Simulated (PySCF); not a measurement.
Protons, H atoms and electrons added to or taken from c1ccncc1. Gas-phase values, no solvent. One relaxed conformer stands for each flexible species; it need not be the lowest. Strings in code marks are SMILES.

The vertical electron affinity (Delta-SCF) from two functionals at the same geometries (PBE0-D4/def2-TZVP), both in PySCF: PBE-D3(BJ)/def2-TZVP and PBE0-D4/def2-TZVP. Delta-SCF ions had no search for a lower state. 

```json
[
 {"species": "proton added at C1 (`C1=CN=C[CH+]C1` (not the most basic site))", "PBE-D3(BJ)/def2-TZVP (eV)": "7.33", "PBE0-D4/def2-TZVP (eV)": "7.53"},
 {"species": "proton added at C2 (`C1=CN=CC[CH+]1` (not the most basic site))", "PBE-D3(BJ)/def2-TZVP (eV)": "6.96", "PBE0-D4/def2-TZVP (eV)": "7.08"},
 {"species": "proton added at C3 (`C1=CC[N+]C=C1` (not the most basic site))", "PBE-D3(BJ)/def2-TZVP (eV)": "7.14", "PBE0-D4/def2-TZVP (eV)": "7.32"},
 {"species": "proton added at N4 (`c1cc[nH+]cc1`)", "PBE-D3(BJ)/def2-TZVP (eV)": "4.94", "PBE0-D4/def2-TZVP (eV)": "5.02"}
]
```

Over these rows, drawn at random from the members with no instability flagged (it was tested for open shells, ions and some series alone), PBE minus PBE0-D4: mean -0.14 eV, from -0.21 eV to -0.08 eV.
